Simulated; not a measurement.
Reaction (ligand exchange at a B–C bond): `BC1OC1=C` + `CNCN` → `BN(C)CN` + `C=C1CO1`

Isolated molecules relaxed with PBE0-D4/def2-TZVP; ΔE leaves out vibrations. CBS: MP2 limit from def2 TZ/QZ plus the TZ coupled-cluster correction, frozen cores. Each species was taken in one conformer, which may not be the lowest.

| species | HF/def2-QZVPP energy (Eh) |
| --- | --- |
| `BC1OC1=C` | -216.05050 |
| `CNCN` | -189.35973 |
| `BN(C)CN` | -214.66757 |
| `C=C1CO1` | -190.79192 |

(1) Work out ΔE.

Largest T1 diagnostic among the species: 0.014.

Answers

(1) ΔE = (-214.66757) + (-190.79192) − (-216.05050) − (-189.35973) = -0.04926 Eh = -1.34 eV. CCSD(T)/CBS gives -1.46 eV.

In def2-TZVPP, CCSD(T) changes the Hartree–Fock value by −0.14 eV (the triples alone add −0.02 eV) and MP2 changes it by −0.14 eV.

Wall-clock times of runs on species here: PBE0-D4/def2-TZVP vibrational analysis (3 runs), 75 s to 2.9 min each. They ran on 2 threads of Arm Neoverse V1 or Arm Neoverse V2. Shared hosts; development build.
